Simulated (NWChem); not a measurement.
System: Al₂H₆O₂; SMILES of its parts [AlH2][OH].[OH][AlH2]

```xyz
10

Al     0.0000    -1.4265     0.0000
Al     0.0000     1.4265     0.0000
O      1.2295     0.0000     0.0797
H      2.0079     0.0000    -0.4951
H     -0.2036    -2.1867     1.3796
H      0.2036    -2.1867    -1.3796
O     -1.2295     0.0000    -0.0797
H     -2.0079     0.0000     0.4951
H     -0.2036     2.1867     1.3796
H      0.2036     2.1867    -1.3796
```
Atoms are numbered in this order, from 1.

Program: NWChem. Geometry: optimised at B3LYP/6-31G* (spherical d).

Task: Estimate the computed values for PBE/def2-SVP. Quantities: highest occupied level (eV); orbital gap (eV).

Result: The highest occupied level (eV) is -6.53 and the orbital gap (eV) is 5.44.
